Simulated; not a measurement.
# Reading a saddle point

A first-order saddle point of Si$_{2}$NH$_{9}$O$_{2}$F$_{2}$, closed shell, PBE0-D4/def2-TZVP, with one imaginary mode of 1334i cm⁻¹:

```xyz
16
angstrom
Si -0.7251 0.7188 -0.3182
Si 1.1416 -1.0131 -1.1225
F -1.1093 0.2063 -1.8262
F -2.1166 0.2847 0.3652
O -0.5705 2.3140 -0.6704
H -0.0815 -0.5461 1.7066
N 0.1311 0.8179 1.2907
H 0.0586 -1.3108 0.3068
O -0.2108 -1.6224 1.5248
H 2.3320 -1.5669 -0.4117
H 0.7496 -1.9120 -2.2329
H 1.6083 0.2894 -1.6935
H -0.8738 2.5554 -1.5485
H 1.1166 1.0440 1.2086
H -0.2943 1.5532 1.8494
H -1.1559 -1.8122 1.5719
```

Basis: def2-TZVPP and def2-QZVPP; cores frozen in the correlated methods. Extrapolation: Hartree–Fock as exp(−7.88 √X), correlation as X^−2.97.

(1) Which contacts change along the imaginary mode, and what lies on either side? (A judgement: the text doesn't fix the answer.)

(2) Which side is lower, and how far does the saddle lie above each? (An estimate is asked for; the value comes from the calculation.)

The T1 diagnostic stays at or below 0.013.

Results:

(1) Computed: The step is Si₂H₄OF₂ ([OH][Si]([F])([F])[SiH3]) + H₂O + NH₃ → SiNH₃OF₂ ([NH2][Si]([OH])([F])[F]) + SiH₄ + H₂O, with the molecules in contact on both sides. Shortening one way: Si1–N7, Si2–H8, H6–O9; lengthening the same way: Si1–Si2, H6–N7, H8–O9.
```
   pair  one side (Å)  saddle (Å)  other side (Å)
 Si1–N7          2.07        1.83            1.69
 Si2–H8          3.65        1.82            1.48
  H6–O9          1.98        1.10            0.97
Si1–Si2          2.35        2.67            4.06
  H6–N7          1.02        1.44            2.12
  H8–O9          0.96        1.29            3.36
```

(2) By the calculation: The side with Si1–N7, Si2–H8, H6–O9 short is lower by 46.5 kJ/mol; the saddle lies 276.2 kJ/mol above it and 229.8 kJ/mol above the other (CCSD(T) at an estimated basis limit (MP2 extrapolated from triple and quadruple zeta, plus CCSD(T) − MP2 in triple zeta); electronic energies).

Labels in which every atom is bracketed show which atoms are joined, not bond orders.

For scale, one of the runs: CCSD(T)/def2-TZVPP, 365 basis functions, launched by `dft run in.yaml --threads 5 --pin off --events-out ev --progress --plain --max-ram 66560MiB --backend cuda --devices 0, --max-vram 37GiB`. The run took 45 s on 5 CPU threads of an AMD EPYC 7R13 and a share of one NVIDIA H100 (shared host), with 0.86 GiB of host memory at its peak.
